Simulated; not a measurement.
Cs IV, 52 electrons, occupied as [Kr] 4d10 5s2 5p2 6s2 (not the ground configuration). Method: Dirac Kohn-Sham, HCTH/407, spin-unpolarised, spherical densities, finite nucleus; open shells fill j = l - 1/2 first; Fermi nuclear charge, rms radius 4.8041 fm; computed with a radial shooting solver on a logarithmic mesh with Libxc functionals.

Spin-orbit splittings of the eigenvalues, e(l+1/2) - e(l-1/2), with zeta = 2 splitting/(2l+1) and mean radii in bohr:

| shell | occ. | splitting (eV) | zeta (eV) | <r> j=l-1/2 | <r> j=l+1/2 |
|---|---|---|---|---|---|
| 2p | 6 | 352.3 | 234.9 | 0.09401 | 0.09990 |
| 3p | 6 | 67.67 | 45.11 | 0.2884 | 0.3002 |
| 3d | 10 | 14.41 | 5.764 | 0.2708 | 0.2746 |
| 4p | 6 | 13.88 | 9.253 | 0.7181 | 0.7452 |
| 4d | 10 | 2.334 | 0.9335 | 0.8214 | 0.8313 |
| 5p | 2 | 2.271 | 1.514 | 1.789 | 1.853 |

The run behind this took 0.15 s of wall time on one thread (processor not recorded).
